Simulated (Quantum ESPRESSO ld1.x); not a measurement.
The run below uses ld1.x (Quantum ESPRESSO 7.5).

```
 &input
    atom='Th',
    iswitch=1,
    rel=1,
    lsd=1,
    dft='SLA-VWN',
    config='[Xe] 4f14 5d4 6s2 6p0 7s0',
    verbosity='high',
    prefix='ld1',
    max_out_wfc=37,
    file_charge='ld1.rho',
 /
```

Command: `OMP_NUM_THREADS=1 ld1.x < ld1.in > ld1.out`

It prints (banner and zero overlaps left out):

```
     Program LD1 v.7.5 starts

     --------------------------- All-electron run ----------------------------

     scalar relativistic calculation

     atomic number is 90.00
     dft =SLA-VWN   lsd =1 sic =0 latt =0  beta=0.20 tr2=1.0E-14
     Exchange-correlation= SLA-VWN
                           (   1   2   0   0   0   0   0)
     mesh =2139 r(mesh) =  99.90206 a.u. xmin = -8.00 dx = 0.00800
     1 Ry =  13.60569312 eV, c = 137.03599908

     n l     nl                  e(Ry)          e(Ha)          e(eV)
     1 0     1S 1( 1.00)   -8106.827583060   -4053.413791530-110299.0082961
     2 0     2S 1( 1.00)   -1522.359452089    -761.179726044 -20712.7555280
     2 1     2P 1( 3.00)   -1277.666060514    -638.833030257 -17383.5323330
     3 0     3S 1( 1.00)    -398.584765932    -199.292382966  -5423.0220088
     3 1     3P 1( 3.00)    -330.298176812    -165.149088406  -4493.9356328
     4 0     4S 1( 1.00)    -116.884986446     -58.442493223  -1590.3012563
     4 1     4P 1( 3.00)     -94.509737363     -47.254868681  -1285.8704837
     3 2     3D 1( 5.00)    -269.195364586    -134.597682293  -3662.5895207
     5 0     5S 1( 1.00)     -42.208693343     -21.104346671   -574.2785287
     5 1     5P 1( 3.00)     -34.983941913     -17.491970956   -475.9807779
     4 2     4D 1( 5.00)     -71.383611301     -35.691805650   -971.2235094
     4 3     4F 1( 7.00)     -46.616657505     -23.308328753   -634.2519364
     5 2     5D 1( 4.00)     -27.005773654     -13.502886827   -367.4322689
     6 0     6S 1( 1.00)     -20.685331519     -10.342665759   -281.4382728
     6 1     6P 1( 0.00)     -17.907172587      -8.953586294   -243.6394949
     7 0     7S 1( 0.00)     -12.313888004      -6.156944002   -167.5389813
     1 0     1S 2( 1.00)   -8106.824690464   -4053.412345232-110298.9689404
     2 0     2S 2( 1.00)   -1522.292548563    -761.146274281 -20711.8452592
     2 1     2P 2( 3.00)   -1277.607448013    -638.803724006 -17382.7348693
     3 0     3S 2( 1.00)    -398.547280325    -199.273640163  -5422.5119911
     3 1     3P 2( 3.00)    -330.258813515    -165.129406757  -4493.4000678
     4 0     4S 2( 1.00)    -116.817417310     -58.408708655  -1589.3819313
     4 1     4P 2( 3.00)     -94.441103577     -47.220551789  -1284.9366735
     3 2     3D 2( 5.00)    -269.141552456    -134.570776228  -3661.8573694
     5 0     5S 2( 1.00)     -41.895195399     -20.947597700   -570.0131719
     5 1     5P 2( 3.00)     -34.637100994     -17.318550497   -471.2617668
     4 2     4D 2( 5.00)     -71.303568405     -35.651784202   -970.1344703
     4 3     4F 2( 7.00)     -46.530051723     -23.265025862   -633.0736047
     5 2     5D 2( 0.00)     -26.652991241     -13.326495620   -362.6324196
     6 0     6S 2( 1.00)     -20.501666593     -10.250833296   -278.9393842
     6 1     6P 2( 0.00)     -17.769559393      -8.884779697   -241.7671720
     7 0     7S 2( 0.00)     -12.254365786      -6.127182893   -166.7291403

     final scf error:  1.0E-14 reached in  25 iterations

     Etot =  -52695.442667 Ry,  -26347.721333 Ha, -716958.021905 eV
     Total magnetization:    4.00 Bohr mag.

     Ekin =   61511.008560 Ry,   30755.504280 Ha,  836899.906157 eV
     Encl = -131323.902187 Ry,  -65661.951093 Ha,-1786752.712867 eV
     Eh   =   17973.808399 Ry,    8986.904199 Ha,  244546.121326 eV
     Exc  =    -856.357439 Ry,    -428.178720 Ha,  -11651.336522 eV
```

Run on one thread of a shared host, so times are rough (Intel(R) Xeon(R) Processor @ 2.60GHz): 0.97 s of CPU time, 1.4 s wall, 25 iterations on 2139 mesh points.
